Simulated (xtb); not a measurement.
xtb input (GFN-FF):

```bash
xtb mol.xyz --gfnff --opt tight --chrg 0 --uhf 0
```
mol.xyz:
```
5

Li    -1.10544332    -0.64455546    -0.93118323
C      0.27006175     0.15746604     0.22748971
H      0.85191820    -0.59472364     0.77579538
H     -0.15466566     0.82698661     0.98665647
H      0.99870689     0.75660719    -0.33384040
```

Output:

```
-----------------------------------------------------------
     |                   =====================                   |
     |                           x T B                           |
     |                   =====================                   |
     |                         S. Grimme                         |
     |          Mulliken Center for Theoretical Chemistry        |
     |                    University of Bonn                     |
      -----------------------------------------------------------

   xtb is free software: you can redistribute it and/or modify it under
   the terms of the GNU Lesser General Public License as published by
   the Free Software Foundation, either version 3 of the License, or
   (at your option) any later version.

   xtb is distributed in the hope that it will be useful,
   but WITHOUT ANY WARRANTY; without even the implied warranty of
   MERCHANTABILITY or FITNESS FOR A PARTICULAR PURPOSE.  See the
   GNU Lesser General Public License for more details.

   Cite this work as:
   * C. Bannwarth, E. Caldeweyher, S. Ehlert, A. Hansen, P. Pracht,
     J. Seibert, S. Spicher, S. Grimme, WIREs Comput. Mol. Sci., 2020, 11,
     e01493. DOI: 10.1002/wcms.1493

   for GFN2-xTB:
   * C. Bannwarth, S. Ehlert and S. Grimme., J. Chem. Theory Comput., 2019,
     15, 1652-1671. DOI: 10.1021/acs.jctc.8b01176
   for GFN1-xTB:
   * S. Grimme, C. Bannwarth, P. Shushkov, J. Chem. Theory Comput., 2017,
     13, 1989-2009. DOI: 10.1021/acs.jctc.7b00118
   for GFN0-xTB:
   * P. Pracht, E. Caldeweyher, S. Ehlert, S. Grimme, ChemRxiv, 2019, preprint.
     DOI: 10.26434/chemrxiv.8326202.v1
   for GFN-FF:
   * S. Spicher and S. Grimme, Angew. Chem. Int. Ed., 2020, 59, 15665-15673.
     DOI: 10.1002/anie.202004239

   for ALPB and GBSA implicit solvation:
   * S. Ehlert, M. Stahn, S. Spicher, S. Grimme, J. Chem. Theory Comput.,
     2021, 17, 4250-4261. DOI: 10.1021/acs.jctc.1c00471

   for ddCOSMO and CPCM-X implicit solvation:
   * M. Stahn, S. Ehlert, S. Grimme, J. Phys. Chem. A,
     2023, XX, XXXX-XXXX. DOI: 10.1021/acs.jpca.3c04382

   for DFT-D4:
   * E. Caldeweyher, C. Bannwarth and S. Grimme, J. Chem. Phys., 2017,
     147, 034112. DOI: 10.1063/1.4993215
   * E. Caldeweyher, S. Ehlert, A. Hansen, H. Neugebauer, S. Spicher,
     C. Bannwarth and S. Grimme, J. Chem. Phys., 2019, 150, 154122.
     DOI: 10.1063/1.5090222
   * E. Caldeweyher, J.-M. Mewes, S. Ehlert and S. Grimme, Phys. Chem. Chem. Phys.
     2020, 22, 8499-8512. DOI: 10.1039/D0CP00502A

   for sTDA-xTB:
   * S. Grimme and C. Bannwarth, J. Chem. Phys., 2016, 145, 054103.
     DOI: 10.1063/1.4959605

   in the mass-spec context:
   * V. Asgeirsson, C. Bauer and S. Grimme, Chem. Sci., 2017, 8, 4879.
[...]
------------------------------------------------------------------------
 total energy gain   :        -0.0013269 Eh       -0.8326 kcal/mol
 total RMSD          :         0.0597217 a0        0.0316 Å
 total power (kW/mol):        -0.4976790 (step)-1748.1259 (real)
------------------------------------------------------------------------

 ANCopt (total)                0 d,  0 h,  0 min,  0.002 sec
 optimizer setup                ...        0 min,  0.000 sec (  8.825%)
 model hessian                  ...        0 min,  0.000 sec ( 10.859%)
 ANC generation                 ...        0 min,  0.000 sec ( 11.991%)
 coordinate transformation      ...        0 min,  0.000 sec (  2.270%)
 single point calculation       ...        0 min,  0.000 sec ( 17.194%)
 optimization log               ...        0 min,  0.000 sec ( 14.964%)
 hessian update                 ...        0 min,  0.000 sec (  1.220%)
 rational function              ...        0 min,  0.000 sec ( 15.406%)

================
 final structure:
================
5
 xtb: 6.7.1 (edcfbbe)
Li          -1.11070284202310       -0.64762215172929       -0.93561365254998
C            0.30872813109829        0.18001140612921        0.26006078959483
H            0.84622543219351       -0.61877100563464        0.77210476987606
H           -0.17947467916118        0.82993925165848        0.98697037096270
H            0.99580181789248        0.75822323957625       -0.35860434788361

 Bond Distances (Angstroems)
 ---------------------------
Li1-C2=2.0321        C2-Li1=2.0321        C2-H3=1.0905         C2-H4=1.0905         C2-H5=1.0905         H3-C2=1.0905
H4-C2=1.0905         H5-C2=1.0905
 C  H  Rav=1.0905 sigma=0.0000  Rmin=1.0905  Rmax=1.0905     3
 C  Li Rav=2.0321 sigma=0.0000  Rmin=2.0321  Rmax=2.0321     1

 selected bond angles (degree)
 --------------------
H3-C2-Li1=108.80               H4-C2-Li1=108.80               H4-C2-H3=110.14                H5-C2-Li1=108.80
H5-C2-H3=110.14                H5-C2-H4=110.14

 selected dihedral angles (degree)
 ---------------------------------

           -------------------------------------------------
          |                Final Singlepoint                |
           -------------------------------------------------
         :::::::::::::::::::::::::::::::::::::::::::::::::::::
         ::                     SUMMARY                     ::
         :::::::::::::::::::::::::::::::::::::::::::::::::::::
         :: total energy              -0.570975184946 Eh    ::
         :: gradient norm              0.000004790551 Eh/a0 ::
         ::.................................................::
         :: bond energy               -0.528601332750 Eh    ::
         :: angle energy               0.000105817109 Eh    ::
         :: torsion energy             0.000000000000 Eh    ::
         :: repulsion energy           0.019040408139 Eh    ::
         :: electrostat energy        -0.060494590374 Eh    ::
         :: dispersion energy         -0.001025487068 Eh    ::
         :: HB energy                  0.000000000000 Eh    ::
         :: XB energy                  0.000000000000 Eh    ::
         :: bonded atm energy          0.000000000000 Eh    ::
         :: external energy            0.000000000000 Eh    ::
         :: add. restraining           0.000000000000 Eh    ::
         :: total charge              -0.000000000000 e     ::
         :::::::::::::::::::::::::::::::::::::::::::::::::::::

           -------------------------------------------------
          |                Property Printout                |
           -------------------------------------------------

molecular dipole:
                 x           y           z       tot (Debye)
 q only:       -0.755      -0.440      -0.636       2.746
           -------------------------------------------------
          |                Geometry Summary                 |
           -------------------------------------------------

      molecular mass/u    :       21.9745947
   center of mass at/Å    :       -0.1057818      -0.0616786      -0.0891065
  moments of inertia/u·Å² :        0.3222376E+01   0.2290440E+02   0.2290440E+02
rotational constants/cm⁻¹ :        0.5231429E+01   0.7359997E+00   0.7359997E+00

 * 4 selected distances

     #   Z          #   Z                                           value/Å
     1   3 Li       2   6 C                                       2.0320925 (max)
     2   6 C        3   1 H                                       1.0904797
     2   6 C        4   1 H                                       1.0904797
     2   6 C        5   1 H                                       1.0904797 (min)

 * 2 distinct bonds (by element types)

   Z      Z             #   av. dist./Å        max./Å        min./Å
   1 H    6 C           3     1.0904797     1.0904797     1.0904797
   3 Li   6 C           1     2.0320925     2.0320925     2.0320925

optimized geometry written to: xtbopt.xyz

           -------------------------------------------------
          | TOTAL ENERGY               -0.570975184946 Eh   |
          | GRADIENT NORM               0.000004790551 Eh/α |
           -------------------------------------------------
########################################################################
[WARNING] Runtime exception occurred
-1- gfnff_setup: Could not read topology file.
########################################################################

------------------------------------------------------------------------
Note: The following floating-point exceptions are signalling: IEEE_UNDERFLOW_FLAG IEEE_DENORMAL
normal termination of xtb
------------------------------------------------------------------------
 total:
 SCF:
 ANC optimizer:
```
